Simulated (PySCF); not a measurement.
Field gradients from PBE0/pcSseg-1 densities (PySCF, non-relativistic) at GFN2-xTB geometries, isolated species, one conformer each; χzz is the principal value of largest magnitude, with Q(14N) = 0.02044 b, Q(17O) = −0.0256 b, Q(35Cl) = −0.0817 b. Where η is near 1, a small change in the tensor can flip the sign of χzz. GFN2-xTB bond lengths can be off by several hundredths of an ångström, more for odd bonds, and the gradients follow them. The small basis limits the accuracy of the gradients.

(1) These 14N couplings (χzz in MHz, η) are listed in rising order: (-7.276, 0.33); (-6.887, 0.37); (-5.613, 0.06); (-5.075, 0.19); (-0.081, 0.92); (3.107, 0.81). Assign them to: N6 (hydrazine nitrogen) in `[CH3:1][CH2:2][C:3]([CH3:4])([CH3:5])[NH:6][NH:7][CH3:8]`; the aniline-type nitrogen of `CN(C)c1ccc(Cl)cp1`; N2 (imine nitrogen) in `[CH3:1]/[N:2]=[CH:3]\[C@@H:4]1[CH2:5][CH2:6][Si:7]1([NH2:8])[NH2:9]`; the nitrogen bonded to P and H of `CCP1(=N)CCPCC1`; the ammonium nitrogen of `C[N+](C)(C)Cc1cccs1`; N5 (hydrazine nitrogen) in `[CH3:1][CH2:2][CH2:3][NH:4][N:5]([CH3:6])[CH2:7][CH3:8]`.

(2) These 17O couplings (χzz in MHz, η) are listed in rising order: (-12.33, 1.00); (-11.21, 0.51); (-10.50, 0.37); (8.936, 0.08). Assign them to: O2 (ether oxygen) in `[CH3:1][O:2][C@@H:3]([CH3:4])[C@@H:5]([F:6])[S:7](=[O:8])(=[O:9])[Cl:10]`; the sulfinyl oxygen of `NC[C@@H]1CC[S@](=O)C1`; O1 (carbonate carbonyl oxygen) in `[O:1]=[C:2]1[O:3][CH2:4][CH2:5][C@@H:6]([C@@H:7]2[CH2:8][C@@H:9]2[Cl:10])[O:11]1`; O7 (oxygen singly bound to a carbonyl carbon) in `[CH2:1]=[CH:2][CH2:3][C:4]1([Cl:5])[CH2:6][O:7][C:8](=[O:9])[O:10][CH2:11]1`.

(3) These 35Cl couplings (χzz in MHz, η) are listed in rising order: (-77.89, 0.05); (-74.35, 0.06); (-71.30, 0.12). Assign them to: the chlorine bonded to S of `CO[C@@H](C)[C@@H](F)S(=O)(=O)Cl`; the alkyl chlorine of `[SiH3]CC[SiH2]C(Cl)Cl`; the aryl chlorine of `CN(C)c1ccc(Cl)cp1`.

Answers

(1) -7.276 MHz, η 0.33: N5 (hydrazine nitrogen) in `[CH3:1][CH2:2][CH2:3][NH:4][N:5]([CH3:6])[CH2:7][CH3:8]`; -6.887 MHz, η 0.37: N6 (hydrazine nitrogen) in `[CH3:1][CH2:2][C:3]([CH3:4])([CH3:5])[NH:6][NH:7][CH3:8]`; -5.613 MHz, η 0.06: the aniline-type nitrogen of `CN(C)c1ccc(Cl)cp1`; -5.075 MHz, η 0.19: N2 (imine nitrogen) in `[CH3:1]/[N:2]=[CH:3]\[C@@H:4]1[CH2:5][CH2:6][Si:7]1([NH2:8])[NH2:9]`; -0.081 MHz, η 0.92: the ammonium nitrogen of `C[N+](C)(C)Cc1cccs1`; 3.107 MHz, η 0.81: the nitrogen bonded to P and H of `CCP1(=N)CCPCC1`.

(2) -12.33 MHz, η 1.00: O2 (ether oxygen) in `[CH3:1][O:2][C@@H:3]([CH3:4])[C@@H:5]([F:6])[S:7](=[O:8])(=[O:9])[Cl:10]`; -11.21 MHz, η 0.51: O7 (oxygen singly bound to a carbonyl carbon) in `[CH2:1]=[CH:2][CH2:3][C:4]1([Cl:5])[CH2:6][O:7][C:8](=[O:9])[O:10][CH2:11]1`; -10.50 MHz, η 0.37: the sulfinyl oxygen of `NC[C@@H]1CC[S@](=O)C1`; 8.936 MHz, η 0.08: O1 (carbonate carbonyl oxygen) in `[O:1]=[C:2]1[O:3][CH2:4][CH2:5][C@@H:6]([C@@H:7]2[CH2:8][C@@H:9]2[Cl:10])[O:11]1`.

(3) -77.89 MHz, η 0.05: the alkyl chlorine of `[SiH3]CC[SiH2]C(Cl)Cl`; -74.35 MHz, η 0.06: the aryl chlorine of `CN(C)c1ccc(Cl)cp1`; -71.30 MHz, η 0.12: the chlorine bonded to S of `CO[C@@H](C)[C@@H](F)S(=O)(=O)Cl`.

All sites together:

```
nucleus                                                                                                                          site  Vzz (au)     η  χzz (MHz)
    14N                                           N6 (hydrazine nitrogen) in [CH3:1][CH2:2][C:3]([CH3:4])([CH3:5])[NH:6][NH:7][CH3:8]    -1.434  0.37     -6.887
    14N                                                                                the aniline-type nitrogen of CN(C)c1ccc(Cl)cp1    -1.169  0.06     -5.613
    14N                                    N2 (imine nitrogen) in [CH3:1]/[N:2]=[CH:3]\[C@@H:4]1[CH2:5][CH2:6][Si:7]1([NH2:8])[NH2:9]    -1.057  0.19     -5.075
    14N                                                                              the nitrogen bonded to P and H of CCP1(=N)CCPCC1     0.647  0.81      3.107
    14N                                                                                  the ammonium nitrogen of C[N+](C)(C)Cc1cccs1    -0.017  0.92     -0.081
    14N                                            N5 (hydrazine nitrogen) in [CH3:1][CH2:2][CH2:3][NH:4][N:5]([CH3:6])[CH2:7][CH3:8]    -1.515  0.33     -7.276
    17O                                 O2 (ether oxygen) in [CH3:1][O:2][C@@H:3]([CH3:4])[C@@H:5]([F:6])[S:7](=[O:8])(=[O:9])[Cl:10]     2.050  1.00     -12.33
    17O                                                                                  the sulfinyl oxygen of NC[C@@H]1CC[S@](=O)C1     1.746  0.37     -10.50
    17O            O1 (carbonate carbonyl oxygen) in [O:1]=[C:2]1[O:3][CH2:4][CH2:5][C@@H:6]([C@@H:7]2[CH2:8][C@@H:9]2[Cl:10])[O:11]1    -1.486  0.08      8.936
    17O  O7 (oxygen singly bound to a carbonyl carbon) in [CH2:1]=[CH:2][CH2:3][C:4]1([Cl:5])[CH2:6][O:7][C:8](=[O:9])[O:10][CH2:11]1     1.864  0.51     -11.21
   35Cl                                                                   the chlorine bonded to S of CO[C@@H](C)[C@@H](F)S(=O)(=O)Cl     3.714  0.12     -71.30
   35Cl                                                                                   the alkyl chlorine of [SiH3]CC[SiH2]C(Cl)Cl     4.058  0.05     -77.89
   35Cl                                                                                        the aryl chlorine of CN(C)c1ccc(Cl)cp1     3.873  0.06     -74.35
```

Run times: 11 timed runs behind this (PBE0/pcSseg-1 NMR shielding; inputs of 17 to 24 atoms) took 34 s to 3.1 min of wall time each (median 66 s), on one thread of various Arm Neoverse and Intel Xeon processors (where recorded). Some hosts were shared with other jobs.
